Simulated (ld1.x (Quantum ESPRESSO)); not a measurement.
**Po TM: all-electron and pseudo phase curves**

- Element: polonium
- Generator: ld1.x (Quantum ESPRESSO) 7.5
- Type: norm-conserving Troullier–Martins (Kleinman–Bylander form)
- Functional: Wu–Cohen
- Relativity: scalar-relativistic
- Frozen core: [Xe] 4f14
- Valence charge: 16
- Reference configuration: 5d10 6s2 6p4
- Partial waves: 6s (bound): rc 1.80 bohr; 5d (bound): rc 1.10 bohr; 5f channel at 0.3 Ry: rc 1.95 bohr; 6p (bound): rc 1.85 bohr
- Local potential: the p channel
- Core correction: a·sin(br)/r model core, default radius (core density twice the valence density)

The phase is arctan(r·u′/u) with u = r·R(r), unwrapped; energies in Ry, scanned from -4 to 5 Ry. A pole is an energy at which the radial function vanishes at the test radius. The pseudo phase is shifted by a multiple of π to meet the all-electron one at the reference energy, and phase errors are pseudo minus all-electron; the curves can meet again beyond the range given. Levels narrower than the energy grid can be missing from the lists of poles.

```csv
channel,radius (bohr),reference energy (Ry),"poles, all-electron","poles, pseudo",unbroken range about the reference energy with phases within 0.05 rad,phase error 1 Ry above the reference energy (rad)
s,2.15,-1.25,1.49,"-2.31, 1.82",-1.7 to 4.3,+0.013
p,2.15,-0.42,4.08,2.94,below 2.0,-0.027
d,2.15,-2.44,-2.10,-2.09,below 0.1,+0.014
f,2.15,0.30,3.57,3.94,below 1.7,+0.024
```

Note: ghost state, extra bound levels that the all-electron valence spectrum of the same l lacks: s at -31.8 eV. A true bound ghost makes a file unfit for plane-wave use.

Phases in the f channel:

```json
{"E (Ry)": "-4.00", "all-electron": "1.360", "pseudo": "1.360"}
{"E (Ry)": "-3.52", "all-electron": "1.348", "pseudo": "1.349"}
{"E (Ry)": "-3.04", "all-electron": "1.335", "pseudo": "1.336"}
{"E (Ry)": "-2.56", "all-electron": "1.319", "pseudo": "1.320"}
{"E (Ry)": "-2.08", "all-electron": "1.300", "pseudo": "1.300"}
{"E (Ry)": "-1.60", "all-electron": "1.275", "pseudo": "1.276"}
{"E (Ry)": "-1.12", "all-electron": "1.242", "pseudo": "1.243"}
{"E (Ry)": "-0.64", "all-electron": "1.196", "pseudo": "1.197"}
{"E (Ry)": "-0.16", "all-electron": "1.127", "pseudo": "1.127"}
{"E (Ry)": "0.32", "all-electron": "1.010", "pseudo": "1.010"}
{"E (Ry)": "0.80", "all-electron": "0.772", "pseudo": "0.774"}
{"E (Ry)": "1.28", "all-electron": "0.184", "pseudo": "0.206"}
{"E (Ry)": "1.76", "all-electron": "-0.733", "pseudo": "-0.682"}
{"E (Ry)": "2.24", "all-electron": "-1.203", "pseudo": "-1.160"}
{"E (Ry)": "2.72", "all-electron": "-1.403", "pseudo": "-1.364"}
{"E (Ry)": "3.20", "all-electron": "-1.512", "pseudo": "-1.473"}
{"E (Ry)": "3.68", "all-electron": "-1.586", "pseudo": "-1.542"}
{"E (Ry)": "4.16", "all-electron": "-1.643", "pseudo": "-1.592"}
{"E (Ry)": "4.64", "all-electron": "-1.696", "pseudo": "-1.633"}
```

The phases are scanned on a grid, which can step over a narrow ghost, so a range of agreement may be shorter than given.

Cost: the run behind this needed 3 s of wall time on one thread (processor not recorded).
